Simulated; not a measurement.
The numbers below are computed, except where a source is named.
The arsenic ion As+, configuration [Ar] 3d10 4s2 4p1.5 4f0.5 (fractional occupations, a model configuration).

Code: a radial shooting solver on a logarithmic mesh with Libxc functionals. Model: Dirac Kohn-Sham, PBE, spin-unpolarised, spherical densities, point nucleus; open shells fill j = l - 1/2 first.

Energy parts (eV):
part                       energy
total                  -61507.580
kinetic                 62897.234
electron-nucleus      -148048.963
Hartree                 25911.233
exchange-correlation    -2267.085

Orbitals (lengths in bohr, moments of r in powers of bohr):
orbital	occ.	eigenvalue (eV)	<r>	<r^4>
1s1/2	2	-11729.80	0.04550	0.00001999
2s1/2	2	-1499.952	0.2025	0.004067
2p1/2	2	-1341.560	0.1746	0.002836
2p3/2	4	-1304.995	0.1783	0.003041
3s1/2	2	-204.0114	0.5981	0.2731
3p1/2	2	-150.7968	0.6099	0.3295
3p3/2	4	-145.7728	0.6205	0.3529
3d3/2	4	-54.8085	0.6737	0.7630
3d5/2	6	-54.0784	0.6784	0.7850
4s1/2	2	-26.7330	1.843	23.71
4p1/2	1.5	-16.6088	2.207	52.33
4p3/2	0	-16.2436	2.241	55.52
5s1/2	0	-6.5616	4.976	1192
4d3/2	0	-5.1304	4.214	837.6
4d5/2	0	-5.1137	4.231	849.9
4f5/2	0.5	-2.0340	10.38	20130
4f7/2	0	-2.0340	10.38	20130

The highest occupied level is 4f5/2 at -2.034 eV. The configuration is held as typed, so some empty levels lie below it. Summed over all electrons, <r^2> = 85.25 bohr^2, which gives a Langevin (diamagnetic) susceptibility term of -67.5 x 10^-6 cm^3/mol.

Timing: the run behind this took 0.15 s on one thread (processor not recorded).
